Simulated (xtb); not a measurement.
Input for xtb:
```
$ xtb coord --gfn 0 --chrg 1 --uhf 1 --json

# file coord
$coord
     -0.1396175203       2.1161341738       0.0195634842  c
     -0.0781294983      -1.2285080812      -0.0126663807  s
      2.4740248314      -1.5209846407       0.0054566220  h
     -2.0949130786       2.7578071579       0.0097660101  h
      0.8407202934       2.8450481785       1.6904893135  h
      0.8679449918       2.8774535990      -1.6204308733  h
$end
```

Problem. What does this run give for the total energy, partial charges in atom order?

Solution. 
```
Property                                                                       Value
-----------------------------  -----------------------------------------------------
total energy                                                            -5.789548 Ha
partial charges in atom order  C1 -0.45, S2 0.29, H3 0.22, H4 0.33, H5 0.31, H6 0.31
```
